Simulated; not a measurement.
Input (CCSD(T)/def2-TZVPPD):
A basis named .json is the Basis Set Exchange file of that set.

Input:
```yaml
crystal:
  periodic: [false, false, false]
  atoms:
    - {symbol: Mo, position_ang: [0.01629055, 0.03029503, -0.00753515]}
    - {symbol: H, position_ang: [0.64321242, 0.66943727, 1.48701902]}
    - {symbol: H, position_ang: [-1.17163931, -0.44224044, 1.11528431]}
    - {symbol: H, position_ang: [0.44757906, -1.38192945, 0.83792503]}
    - {symbol: H, position_ang: [0.86443269, -1.12127866, -0.94081298]}
    - {symbol: H, position_ang: [0.12187095, 0.70070351, -1.66249241]}
    - {symbol: H, position_ang: [-1.58965902, 0.30291652, -0.52044651]}
basis:
  gaussian:
    orbitals: def2-TZVPPD.json
magnetization: {spin_polarized: false}
correlation: {method: ccsd_t, electrons: outside_noble_gas}
```

Output:

```
Functional definition: HF
integrals: 0.41 GiB planned
910 factors; integrals over basis functions are off by at most 8.8e-4 eV
mean field: 0.39 GiB planned
mean field evaluation 1: about -1925.0334 eV, gradient 2.2e1 eV
mean field evaluation 2: about -1925.0380 eV, gradient 2.2e1 eV
mean field evaluation 4: about -1926.2453 eV, gradient 4.5e0 eV
mean field evaluation 8: about -1926.3205 eV, gradient 2.4e-1 eV
mean field evaluation 16: about -1926.3046 eV, gradient 9.7e-1 eV
mean field -1926.32188832 eV, -70.7910236880 hartree, gradient 8.1e-6 eV, S^2 0.000000; 0 other end points of the search recorded, 0 dependent functions left out
4 core orbitals not correlated
reference -1926.32188832 eV, -70.7910236880 hartree; 6, 6 occupied and 148, 148 virtual orbitals, 910 factors
second order -9.05988348 eV of doubles, -0.00000000 eV of singles
coupled cluster: 0.77 GiB planned
cycle   1  -8.89682202 eV  change    1.6e-1 eV  update   1.5e-1
cycle   2  -9.37957760 eV  change   -4.8e-1 eV  update   5.3e-2
cycle   3  -9.56441688 eV  change   -1.8e-1 eV  update   4.0e-2
cycle   4  -9.55503424 eV  change    9.4e-3 eV  update   1.9e-2
cycle   5  -9.56503020 eV  change   -1.0e-2 eV  update   1.2e-2
cycle   6  -9.56901247 eV  change   -4.0e-3 eV  update   7.0e-3
cycle   7  -9.57191916 eV  change   -2.9e-3 eV  update   3.9e-3
cycle   8  -9.57489543 eV  change   -3.0e-3 eV  update   1.3e-3
cycle   9  -9.57482957 eV  change    6.6e-5 eV  update   4.9e-4
cycle  10  -9.57457678 eV  change    2.5e-4 eV  update   1.9e-4
cycle  11  -9.57479195 eV  change   -2.2e-4 eV  update   8.5e-5
cycle  12  -9.57473113 eV  change    6.1e-5 eV  update   4.0e-5
cycle  13  -9.57476783 eV  change   -3.7e-5 eV  update   2.3e-5
cycle  14  -9.57475585 eV  change    1.2e-5 eV  update   1.1e-5
cycle  15  -9.57474214 eV  change    1.4e-5 eV  update   5.0e-6
perturbative correction -0.54142830 eV, -0.0198971231 hartree
Total energy: -1936.43805876 eV, -71.1627860947 hartree
```

This state (charge 0, singlet) is run at the relaxed geometry of the species with charge -1 and multiplicity 2.
